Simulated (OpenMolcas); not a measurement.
**d6 ions of charge +3 down a group with 6 cyanide (C-bound) ligands in octahedral coordination**

```yaml
Program: OpenMolcas 26.06
Method: SS-CASPT2, IPEA 0.25 Eh, imaginary shift 0.1 Eh
Spin-orbit_coupling: state interaction with AMFI integrals over the reference wave functions
```

The d shell is active; CASPT2 correlates the ligand valence shells and the outer metal core. Anionic complexes are neutralised by point charges behind the ligands. Distances were set from a Shannon-type radius of the metal (high-spin where two are listed, low-spin for CN, NH3 and NCH) plus a fixed donor radius (CN 1.38 Å). Ligand basis ANO-RCC-VDZP, DKH2 Hamiltonian. States (labels of O, the rotations of Oh). Energies in cm-1 above the lowest state or level, χT in cm3 K/mol. Spin-only χT is S(S+1) / 2 for the spin of the ground state.

| Ion | Shell | R (Å) | Metal basis | Outer charge (e at Å behind ligand) | Ground state | First state of that spin | First gap with spin-orbit (degeneracies) | χT at 300 K | First state of another spin | Spin-only χT |
| --- | --- | --- | --- | --- | --- | --- | --- | --- | --- | --- |
| Rh3+ | 4d6 | 2.04 | ANO-RCC-VDZP | 0.5 at 2.6 | 1A1 | 1T1 44940 | 42230 (1, 2) | 0.008 | 2S+1 = 3: 42720 | 0.000 |
| Ir3+ | 5d6 | 2.06 | ANO-RCC-VTZP | 0.5 at 2.4 | 1A1 | 1T1 52390 | 48840 (1, 2) | 0.005 | 2S+1 = 3: 51090 | 0.000 |

The rows also differ in their metal basis and outer charges, so part of each step comes from that.

Below the highest spin of the shell: Rh3+, Ir3+. χT departs most from the spin-only value for Rh3+, by +0.008 cm3 K/mol.

Roots that are degenerate in the reference are averaged as groups; the widest CASPT2 spread within a group is 970 cm-1 (the 3-fold group of multiplicity 3 near 102000 cm-1 above the lowest state of its run, Rh3+). Shifts and gaps below about the spread of the groups concerned are not significant. Over all roots computed the reference weight is 0.53 to 0.55 in Rh3+, 0.52 to 0.54 in Ir3+; a low but even weight reflects the number of correlated electrons. Ligand-to-metal charge-transfer states are missing. With cyanide B can be far above the real value. With no ligand orbital active B as a rule stays too high, so bands that hang on it stand too high and its fall with covalency is understated. With one d shell and no ligand orbital active, 10Dq can be off by a tenth or more. No π* orbital is active, which lowers the field, and the bond length is a model value, so 10Dq can be off either way by tens of per cent, and charge-transfer states below the high d-d states are missing. The least metal-like active orbital is 65 % on the metal (Löwdin) and no ligand orbital is active, so the numbers are rough, and ground spin, moment and any spin crossover can be artefacts of this space; highly charged d ions in such sites are as a rule low spin (holds for Rh3+). The least metal-like active orbital is 69 % on the metal (Löwdin) and no ligand orbital is active, so the numbers are rough, and ground spin, moment and any spin crossover can be artefacts of this space; highly charged d ions in such sites are as a rule low spin (holds for Ir3+). No measured value stands beside these numbers; the geometry was imposed, not optimised, and the real ion may take another.

A state without a sure symmetry label is named by its multiplicity alone.

Run times: of two timed runs behind this (inputs of 13 atoms), the shorter needed 18 min of wall time and the longer 36 min, on one thread of Arm Neoverse V2 or Intel Xeon Platinum 8488C (Sapphire Rapids). Launch command: `OMP_NUM_THREADS=1 MOLCAS_MEM=3686 MOLCAS_PROJECT=a pymolcas a.inp > a.log`. The hosts were shared, so the times are rough.
